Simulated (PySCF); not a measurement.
The bridging unit E of a benzo-fused heterole is swapped. All species are isolated molecules in the gas phase. Strings in code marks are SMILES.

The LUMO from two functionals at the same geometries (PBE0-D3(BJ)/def2-SVP), both in PySCF: PBE-D3(BJ)/def2-TZVP and PBE0-D3(BJ)/def2-TZVP. 

| species | PBE-D3(BJ)/def2-TZVP (eV) |
|---|---|
| E = C (`c12ccccc2C=CC1`) | -1.59 |
| E = [GeH2] (`[CH]1=Cc2cccc[c]2[GeH2]1`) | -2.17 |
| E = [BH] (`c1ccc2c(BC=C2)c1`) | -3.52 |
| E = [GaH] (`[CH]1=Cc2[c]([GaH]1)cccc2`) | -2.93 |
| E = [Si](F)(F) (`c1cc2C=C[Si](F)(F)c2cc1`) | -2.86 |
| E = B(C) (`CB1C=Cc2ccccc21`) | -3.18 |

Problem. What does PBE0-D3(BJ)/def2-TZVP give for each?

Solution. 
- E = C (`c12ccccc2C=CC1`): -0.71
- E = [GeH2] (`[CH]1=Cc2cccc[c]2[GeH2]1`): -1.33
- E = [BH] (`c1ccc2c(BC=C2)c1`): -2.67
- E = [GaH] (`[CH]1=Cc2[c]([GaH]1)cccc2`): -2.14
- E = [Si](F)(F) (`c1cc2C=C[Si](F)(F)c2cc1`): -2.03
- E = B(C) (`CB1C=Cc2ccccc21`): -2.34
Over these rows, drawn at random from the members with no instability flagged (it was tested for open shells, ions and some series alone), PBE minus PBE0-D3(BJ): mean -0.84 eV, from -0.88 eV to -0.79 eV.
